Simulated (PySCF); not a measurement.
Isomers of C5H13NSSi.

All values: PBE0/pcSseg-1 (PySCF) at GFN2-xTB geometries, gas phase, one conformer each.

(1) Rank by the highest IAO charge on any atom, lowest value first.
A. `[CH2:1]=[CH:2][CH2:3][CH2:4][N:5]([CH3:6])[SiH2:7][SH:8]` with C1–C2–C3–C4 75°, C2–C3–C4–N5 67°, C3–C4–N5–C6 -81°, C4–N5–Si7–S8 39°, N5–Si7–S8–H 60°
B. `[CH3:1][C@H:2]([NH:3][SiH2:4][SH:5])[CH:6]1[CH2:7][CH2:8]1` with C1–C2–N3–Si4 89°, C2–N3–Si4–S5 177°, N3–Si4–S5–H -53°, C1–C2–C6–C7 -157°
C. `[CH2:1]=[C:2]([CH2:3][N:4]([CH3:5])[CH3:6])[S:7][SiH3:8]` with C1–C2–C3–N4 -134°, C2–C3–N4–C5 -173°, C1–C2–S7–Si8 172°

(2) Rank by HOMO–LUMO gap, highest first.
A. `[CH2:1]=[CH:2][CH2:3][C@@H:4]([CH3:5])[NH:6][SiH2:7][SH:8]` with C1–C2–C3–C4 -122°, C2–C3–C4–C5 66°, C3–C4–N6–Si7 152°, C4–N6–Si7–S8 -179°, N6–Si7–S8–H 53°
B. `[CH2:1]=[C:2]([CH2:3][N:4]([CH3:5])[CH3:6])[S:7][SiH3:8]` with C1–C2–C3–N4 -134°, C2–C3–N4–C5 -173°, C1–C2–S7–Si8 172°
C. `[H]/[N:4]=[C:3](/[CH2:2][CH3:1])[CH2:5][CH2:6][S:7][SiH3:8]` with C1–C2–C3–N4 4°, C2–C3–C5–C6 -116°, C3–C5–C6–S7 67°, C5–C6–S7–Si8 -94°
D. `[CH3:1][C@H:2]([NH:3][SiH2:4][SH:5])[CH:6]1[CH2:7][CH2:8]1` with C1–C2–N3–Si4 89°, C2–N3–Si4–S5 177°, N3–Si4–S5–H -53°, C1–C2–C6–C7 -157°
E. `[CH2:1]=[CH:2][CH2:3][CH2:4][N:5]([CH3:6])[SiH2:7][SH:8]` with C1–C2–C3–C4 75°, C2–C3–C4–N5 67°, C3–C4–N5–C6 -81°, C4–N5–Si7–S8 39°, N5–Si7–S8–H 60°

(3) Rank by dipole moment, lowest first.
A. `[CH2:1]=[CH:2][CH2:3][C@@H:4]([CH3:5])[NH:6][SiH2:7][SH:8]` with C1–C2–C3–C4 -122°, C2–C3–C4–C5 66°, C3–C4–N6–Si7 152°, C4–N6–Si7–S8 -179°, N6–Si7–S8–H 53°
B. `[H]/[N:4]=[C:3](/[CH2:2][CH3:1])[CH2:5][CH2:6][S:7][SiH3:8]` with C1–C2–C3–N4 4°, C2–C3–C5–C6 -116°, C3–C5–C6–S7 67°, C5–C6–S7–Si8 -94°
C. `[CH2:1]=[C:2]([CH2:3][N:4]([CH3:5])[CH3:6])[S:7][SiH3:8]` with C1–C2–C3–N4 -134°, C2–C3–N4–C5 -173°, C1–C2–S7–Si8 172°
D. `[CH3:1][C@H:2]([NH:3][SiH2:4][SH:5])[CH:6]1[CH2:7][CH2:8]1` with C1–C2–N3–Si4 89°, C2–N3–Si4–S5 177°, N3–Si4–S5–H -53°, C1–C2–C6–C7 -157°
E. `[CH2:1]=[CH:2][CH2:3][CH2:4][N:5]([CH3:6])[SiH2:7][SH:8]` with C1–C2–C3–C4 75°, C2–C3–C4–N5 67°, C3–C4–N5–C6 -81°, C4–N5–Si7–S8 39°, N5–Si7–S8–H 60°

## Answers

(1) C (+0.558 e), A (+0.810 e), B (+0.831 e).

(2) D (7.43 eV), A (7.23 eV), C (6.82 eV), E (6.50 eV), B (6.34 eV).

(3) B (1.57 D), E (2.12 D), A (2.35 D), D (2.64 D), C (4.08 D).

All values together:

```tsv
SMILES	μ (D)	HOMO (eV)	LUMO (eV)	lowest IAO charge (e)	highest IAO charge (e)	lowest Hirshfeld charge (e)	highest Hirshfeld charge (e)
C=CCCN(C)[SiH2]S	2.12	-6.41	0.09	-0.516 (N)	+0.810 (Si)	-0.175 (N)	+0.341 (Si)
C=CC[C@@H](C)N[SiH2]S	2.35	-7.01	0.22	-0.686 (N)	+0.830 (Si)	-0.240 (N)	+0.342 (Si)
[H]/N=C(/CC)CCS[SiH3]	1.57	-6.91	-0.09	-0.464 (N)	+0.552 (Si)	-0.219 (N)	+0.292 (Si)
C[C@H](N[SiH2]S)C1CC1	2.64	-6.97	0.46	-0.684 (N)	+0.831 (Si)	-0.241 (N)	+0.341 (Si)
C=C(CN(C)C)S[SiH3]	4.08	-6.29	0.04	-0.351 (C)	+0.558 (Si)	-0.123 (C)	+0.250 (Si)
```

Conformers: `[CH2:1]=[CH:2][CH2:3][CH2:4][N:5]([CH3:6])[SiH2:7][SH:8]` with C1–C2–C3–C4 75°, C2–C3–C4–N5 67°, C3–C4–N5–C6 -81°, C4–N5–Si7–S8 39°, N5–Si7–S8–H 60°; `[CH2:1]=[CH:2][CH2:3][C@@H:4]([CH3:5])[NH:6][SiH2:7][SH:8]` with C1–C2–C3–C4 -122°, C2–C3–C4–C5 66°, C3–C4–N6–Si7 152°, C4–N6–Si7–S8 -179°, N6–Si7–S8–H 53°; `[H]/[N:4]=[C:3](/[CH2:2][CH3:1])[CH2:5][CH2:6][S:7][SiH3:8]` with C1–C2–C3–N4 4°, C2–C3–C5–C6 -116°, C3–C5–C6–S7 67°, C5–C6–S7–Si8 -94°; `[CH3:1][C@H:2]([NH:3][SiH2:4][SH:5])[CH:6]1[CH2:7][CH2:8]1` with C1–C2–N3–Si4 89°, C2–N3–Si4–S5 177°, N3–Si4–S5–H -53°, C1–C2–C6–C7 -157°; `[CH2:1]=[C:2]([CH2:3][N:4]([CH3:5])[CH3:6])[S:7][SiH3:8]` with C1–C2–C3–N4 -134°, C2–C3–N4–C5 -173°, C1–C2–S7–Si8 172°.

Cost: 5 timed runs behind this (PBE0/pcSseg-1 NMR shielding; inputs of 21 atoms) took 41 s to 1.8 min of wall time each (median 77 s), on one thread of various Arm Neoverse and Intel Xeon processors. The hosts were shared with other jobs.
